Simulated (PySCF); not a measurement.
Rf⁵⁸⁺: ionisation energy

Rf⁵⁸⁺ [Kr] 4d10 (1S) → Rf⁵⁹⁺ [Kr] 4d9 (2D), as a difference of total energies. Computed with PySCF 2.14 in an uncontracted even-tempered set (18 s from 8.9 bohr⁻², ratio 2.5; 14 p from 12 bohr⁻², ratio 2.5; 8 d from 12 bohr⁻², ratio 2.5; 4 f from 55 bohr⁻², ratio 2.7; 3 g from 83 bohr⁻², ratio 2.7), with scalar relativity by spin-free X2C-1e. The calculations carry no spin-orbit coupling.

```json
{"method": "UHF", "ionisation energy (eV)": "3901.0"}
{"method": "TPSS", "ionisation energy (eV)": "3900.1"}
{"method": "PW91", "ionisation energy (eV)": "3900.8"}
```

Breit and QED terms and the two-electron picture change are absent.

The reference lies between the lowest fine-structure levels, while these numbers refer to the centres of the terms.

For comparison: 3857 ± 6 eV (theoretical estimate listed by NIST; NIST Atomic Spectra Database, ionization energies).
